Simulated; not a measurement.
Reactions of CH5FOSi2 (`FC1([SiH3])O[SiH2]1`).

Calculated with an electronic-structure code (gas phase, PBE0-D4/def2-TZVP geometries, no zero-point term in ΔE). CCSD(T)/CBS adds triple-zeta CCSD(T) − MP2 to the extrapolated MP2 energy (def2 sets, frozen cores). This one scheme is used for every species. Each species was taken in one conformer, which may not be the lowest.

Question: Order these by ΔE at CCSD(T)/CBS, lowest first. (Estimate.)
A. `FC1([SiH3])O[SiH2]1` + NH₃ → `NC1(F)O[SiH2]1` + SiH₄
B. `FC1([SiH3])O[SiH2]1` + `BNCC=C` → `BN([SiH3])CC=C` + `FC1O[SiH2]1`
C. `FC1([SiH3])O[SiH2]1` + `C=NBC` → `C=NB(C)[SiH3]` + `FC1O[SiH2]1`
D. `FC1([SiH3])O[SiH2]1` + `O[Si]F` → `F[Si]O[SiH3]` + `FC1O[SiH2]1`
E. `FC1([SiH3])O[SiH2]1` + `OBCl` → `[SiH3]OBCl` + `FC1O[SiH2]1`
F. `FC1([SiH3])O[SiH2]1` + `CO[SiH2]S` → `CO[SiH2]S[SiH3]` + `FC1O[SiH2]1`

Answer: D (-108.2 kJ/mol), E (-95.5 kJ/mol), F (-80.3 kJ/mol), B (-46.3 kJ/mol), C (-3.4 kJ/mol), A (+15.8 kJ/mol).

Largest T1 diagnostic: 0.015, for `FC1([SiH3])O[SiH2]1`.

Wall times of runs on species here: PBE0-D4/def2-TZVP vibrational analysis (13 runs), 7.5 s to 3.7 min each. They ran on 2 to 4 threads of various AMD EPYC, Arm Neoverse and Intel Xeon processors (where recorded), plus one NVIDIA H100 GPU for one of the runs. Some shared hosts and GPUs; development build.
